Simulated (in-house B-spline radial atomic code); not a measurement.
# Response and correlation of Mc LXXX (Mc79+)

Closed shell [Ar] 3d10 4s2 4p6. Computed with an all-electron radial atomic-structure program (B-spline basis): Dirac-Hartree-Fock, relativistic RPA (time-dependent Dirac-Hartree-Fock) for the response and second-order many-body perturbation theory for correlation, no-pair Dirac-Coulomb Hamiltonian, finite nucleus.

The configuration is carried over from the isoelectronic series.

Command:
```bash
python run_mb.py task.json out
```
Settings (nuclear radius in fm, box in bohr, cutoff in hartree):
```
basis_form          2
Z                   115
core_configuration  [Ar] 3d10 4s2 4p6
rms_radius          6.10357
mass_number         290
speed_of_light      137.036
box_radius          1.351
lmax                7
intervals           53
virtual_cutoff      330625.0
```

Run time, properties included: 6.9 s on 1 thread of Intel(R) Xeon(R) Platinum 8259CL CPU @ 2.50GHz (shared host).

```csv
"multipole (bohr³, bohr⁵, bohr⁷)",uncoupled,coupled RPA
dipole,0.0053178,0.0050352
quadrupole,0.00014367,0.00014784
octupole,1.3749e-05,?
```

Task: What is the coupled octupole polarisability?

Result: 1.5761e-05 atomic units, +15 % against the uncoupled value.

Task: Which subshells carry the dipole polarisability?

Result: 4p3/2 85.9 %, 4p1/2 10.9 %, 3d5/2 1.5 %.

Task: What does the dipole shielding factor come to?

Result: The dipole shielding factor is 0.315, against the exact N/Z = 36/115 = 0.313 of the non-relativistic theorem.

Dipole polarisability at imaginary frequency:

```json
{"u (Eh)": "0", "α(iu) (bohr³)": "0.005035"}
{"u (Eh)": "35.8", "α(iu) (bohr³)": "0.001862"}
{"u (Eh)": "107", "α(iu) (bohr³)": "0.0006116"}
{"u (Eh)": "215", "α(iu) (bohr³)": "0.0002728"}
{"u (Eh)": "358", "α(iu) (bohr³)": "0.0001378"}
{"u (Eh)": "716", "α(iu) (bohr³)": "4.605e-05"}
{"u (Eh)": "1430", "α(iu) (bohr³)": "1.351e-05"}
{"u (Eh)": "3580", "α(iu) (bohr³)": "2.397e-06"}
```

Task: What dispersion coefficients follow for two such ions (the dispersion part alone)?

Result: C6 = (3/π)∫α(iu)²du = 0.0005272 hartree·bohr⁶ and C8 = 0.0001105 hartree·bohr⁸.

Lowest J = 1 odd-parity excitations:

```csv
energy (eV),oscillator strength,leading channel,weight
319.06,0.0447,4p3/2 → d3/2,0.992
549.04,1.4,4p3/2 → d5/2,0.989
1454.3,1.91,4p1/2 → d3/2,0.999
2040.4,1.07,4p3/2 → s1/2,1.0
2818.4,0.119,4p3/2 → d3/2,0.998
2910.6,1,4p3/2 → d5/2,0.998
3147.8,0.116,4p1/2 → s1/2,0.999
3509.4,0.259,4s1/2 → p1/2,0.998
```

Second-order correlation energy by the highest angular momentum of the excited pair (hartree): s -0.06409, p -0.3461, d -0.8184, f -0.8508, g -0.2639, h -0.109, i -0.04857, k -0.02424.

Task: What is the second-order correlation energy at the partial-wave limit?

Result: The listed waves sum to -2.5251 hartree; extrapolating the increments as (l + 1/2)⁻⁴ gives -2.5747 hartree, -1.95 eV per electron.
